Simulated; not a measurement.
Species: Ge. Configuration: [Ar] 3d10 4s2 4p2.

All-electron calculation, Dirac Kohn-Sham, PBE, spin-unpolarised, spherical densities, point nucleus; open shells fill j = l - 1/2 first. Program: a radial shooting solver on a logarithmic mesh with Libxc functionals.

Energy parts (eV):
| part | energy |
|---|---|
| total | -57115.113 |
| kinetic | 58325.915 |
| electron-nucleus | -137842.480 |
| Hartree | 24566.967 |
| exchange-correlation | -2165.515 |

Orbitals (lengths in bohr, moments of r in powers of bohr; <r^-3> diverges for s and p1/2; r(max) is where P^2 peaks; r(90%) holds 90 % of the orbital's charge):
orbital  occ.  eigenvalue (eV)  <r^-3>  r(90%)      <r>   r(max)  small-component weight
1s1/2       2        -10957.72       -  0.0840  0.04700  0.03072                1.34e-02
2s1/2       2        -1371.076       -   0.325   0.2098   0.1761                2.59e-03
2p1/2       2        -1219.494       -   0.297   0.1812   0.1392                2.58e-03
2p3/2       4        -1187.621   958.7   0.302   0.1848   0.1421                2.53e-03
3s1/2       2        -168.2760       -   0.934   0.6241   0.5425                5.95e-04
3p1/2       2        -118.3099       -   0.984   0.6398   0.5376                5.44e-04
3p3/2       4        -114.0336   129.6    1.00   0.6505   0.5460                5.30e-04
3d3/2       4         -29.4980   14.45    1.25   0.7335   0.5021                4.00e-04
3d5/2       6         -28.9133   14.03    1.25   0.7389   0.5049                3.96e-04
4s1/2       2         -11.6306       -    3.21    2.119    1.744                6.44e-05
4p1/2       2          -3.9473       -    4.55    2.871    2.191                3.54e-05
4p3/2       0          -3.7622   5.621    4.65    2.931    2.234                3.41e-05

The highest occupied level is 4p1/2 at -3.947 eV. Summed over all electrons, <r^2> = 41.34 bohr^2, which gives a Langevin (diamagnetic) susceptibility term of -32.7 x 10^-6 cm^3/mol. The density falls to 0.001 e/bohr^3 at r = 4.45 bohr.

Cost: the run behind this took 0.15 s of wall time on one thread (processor not recorded).
